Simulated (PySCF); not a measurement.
- shieldings: GIAO PBE0/pcSseg-1
- coordinates at the GFN2-xTB level
- program: PySCF
- fast rotation and ring inversion assumed for equivalent nuclei, gas phase, non-relativistic, one conformer

Referencing at the same level of theory: 1H and 13C against TMS. Shifts are as computed. Against solution values, carbons near 30 ppm lie about +3 ppm off and those near 130 ppm about +5 ppm; carbons on Cl a further +6 ppm. Of 1211 compounds with measured shifts, 218 miss one by over three times the rms of a fit or turn the order of signals round; such compounds aren't used in these exercises. Carbons bonded to Cl come out too deshielded. OH and NH positions are gas-phase values without hydrogen bonding to other molecules.

Q: Order these molecules by the shift of their most deshielded carbon-bound hydrogen, lowest δ first.
A. CC#CC(C#N)C#N
B. CCC(C)(C)O[SiH2]P
C. C=C(F)C(=O)Cl
D. Clc1cccc2nn[nH]c12

A: B (1.41 ppm, hydrogen on an sp3 CH2), A (4.25 ppm, hydrogen on an sp3 CH α to a nitrile), C (6.15 ppm, hydrogen on a β carbon of a C=C–C=O unit), D (8.40 ppm, hydrogen on an aromatic CH).

Q: Order these molecules by the shift of their most shielded carbon, lowest δ first.
A. CCC(C)(C)O[SiH2]P
B. Clc1cccc2nn[nH]c12
C. C=C(F)C(=O)Cl
D. CC#CC(C#N)C#N

A: D (4.4 ppm, propargylic methyl carbon), A (9.7 ppm, methyl carbon), C (114.5 ppm, β carbon of a C=C–C=O unit), B (125.0 ppm, aromatic CH).

Q: How many 13C and 1H signals does each give (equivalence by symmetry and fast rotation, but not about amide C–N or C=N bonds)? `CC#CC(C#N)C#N`, `Clc1cccc2nn[nH]c12`, `C=C(F)C(=O)Cl`, `CCC(C)(C)O[SiH2]P`

A: CC#CC(C#N)C#N: 5 C, 2 H; Clc1cccc2nn[nH]c12: 6 C, 4 H; C=C(F)C(=O)Cl: 3 C, 2 H; CCC(C)(C)O[SiH2]P: 4 C, 5 H.

Time and hardware: 4 timed runs behind this (PBE0/pcSseg-1 NMR shielding; inputs of 8 to 23 atoms) took 8.5 to 63 s of wall time each, on one thread of Arm Neoverse V1 or Arm Neoverse V2 (where recorded). Some hosts were shared, so the times are rough.
